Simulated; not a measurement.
Results of a calculation; reference values are marked as such.
Neutral americium, [Rn] 5f7 7s2. Code: a radial shooting solver on a logarithmic mesh with Libxc functionals. Model: non-relativistic Kohn-Sham, exchange-only B88, spin-polarised, spherical densities, point nucleus. Every spin shell is full or empty, so the densities are truly spherical. Functionals are evaluated on that one density, not self-consistently. Rank these orbital-free kinetic functionals by their error against the exact value of the orbitals, and give that value: Thomas-Fermi, von Weizsacker, TF + vW, TF + vW/5, APBEK, revAPBEK, Perdew 92, Pearson, LKT, PG1, DePristo-Kress.

Answer. Exact: 27696.1 hartree. From best to worst, with 100 (|E| - |E exact|)/|E exact| (equal figures are ties): APBEK +0.06, revAPBEK +0.19, DePristo-Kress -0.19, Perdew 92 -0.63, Pearson -0.77, TF + vW/5 +2.33, Thomas-Fermi -4.35, PG1 +11.62, LKT +14.93, TF + vW +29.05, von Weizsacker -66.59.

Timing: the calculation behind this took 0.52 s of wall time on one thread (processor not recorded).
